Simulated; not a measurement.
Reactions of `FB[Si](Cl)(Cl)Cl`.

Calculated with an electronic-structure code (gas phase, PBE0-D4/def2-TZVP geometries, no zero-point term in ΔE). CBS: MP2 limit from def2 TZ/QZ plus the TZ coupled-cluster correction, frozen cores. This one scheme is used for every species. Functionals use def2-TZVPP. Elements past krypton have def2 core potentials. For I outer-core shells are correlated without core-valence functions, which leaves a few kJ/mol of doubt a bond. Each species was taken in one conformer, which may not be the lowest.

```
                                                                  reaction  CCSD(T)/CBS(def2) (eV)
`FB[Si](Cl)(Cl)Cl` + trimethylsilanol → `C[Si](C)(C)OBF` + trichlorosilane                       ?
                        `FB[Si](Cl)(Cl)Cl` + HI → `Cl[Si](Cl)(Cl)I` + `BF`                   -1.05
                         `FB[Si](Cl)(Cl)Cl` + H₂ → `B[Si](Cl)(Cl)Cl` + H–F                    1.17
               `FB[Si](Cl)(Cl)Cl` + `N=C=O` → `O=C=N[Si](Cl)(Cl)Cl` + `BF`                   -1.20
                      `FB[Si](Cl)(Cl)Cl` + `BO` → `BOBF` + trichlorosilane                   -1.55
```

Task: Fill in the missing values. (Estimate.)

Result: Computed: `FB[Si](Cl)(Cl)Cl` + trimethylsilanol → `C[Si](C)(C)OBF` + trichlorosilane: -1.92 eV.

Largest T1 diagnostic: 0.018, for `N=C=O`.

Wall-clock times of runs on species here: PBE0-D4/def2-TZVP vibrational analysis (13 runs), 0.15 s to 2.6 min each. They ran on 2 to 4 threads of various AMD EPYC, Arm Neoverse and Intel Xeon processors (where recorded), plus one NVIDIA H100 GPU for one of the runs. Some shared hosts and GPUs; development build.
